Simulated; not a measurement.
Reactions of C₂H₄BrFO, SMILES `COC(F)Br`.

Isolated molecules relaxed with PBE0-D4/def2-TZVP; ΔE leaves out vibrations. CCSD(T)/CBS is the MP2 limit (def2-TZVPP, def2-QZVPP) plus CCSD(T) − MP2 in def2-TZVPP, frozen cores. This one scheme is used for every species, atoms too. For atomizations the MP2-based limit and the directly extrapolated one differ by several kJ/mol either way, and by 10 to 25 for some Ge, Se and Sn compounds, so smaller differences from it don't rank the levels. No spin–orbit coupling; open shells (•) take unrestricted orbitals. Spin–orbit coupling would lower the free atoms: a little for C, F, O; clearly for Br. For Br, Se outer-core shells are correlated without core-valence functions, so the limit isn't a true one: a few kJ/mol of doubt a bond, and 10 to 20 or more in all where bonds break to atoms. Scalar relativity is left out up to krypton. Each species was taken in one conformer, which may not be the lowest.

**Question.** Order these by ΔE at CCSD(T)/CBS, lowest first. (An estimate is asked.)
A. `COC(F)Br` → Br• + 2 C• + F• + 4 H• + O•
B. `COC(F)Br` → `F[CH]Br`• + `C[O]`•
C. `COC(F)Br` + H₂ → `FCBr` + CH₃OH
D. `COC(F)Br` → `CC(O)(F)Br`
E. `COC(F)Br` + H₂Se → `COC(F)[SeH]` + HBr
F. `COC(F)Br` + `BO` → `BOC(F)Br` + CH₃OH

**Answer.** D (-19.6 kcal/mol), C (-12.6 kcal/mol), E (-0.9 kcal/mol), F (+5.4 kcal/mol), B (+99.0 kcal/mol), A (+782.1 kcal/mol).

Largest T1 diagnostic: 0.019, for `C[O]`•.

Wall times of runs on species here (2 to 10 atoms): PBE0-D4/def2-TZVPP single point (12 runs), 0.05 to 3.7 s each; PBE0-D4/def2-TZVP vibrational analysis (11 runs), 0.15 s to 1.8 min each. They ran on 2 to 4 threads of various AMD EPYC, Arm Neoverse and Intel Xeon processors (where recorded). Some hosts were shared with other jobs. The program was a development build.
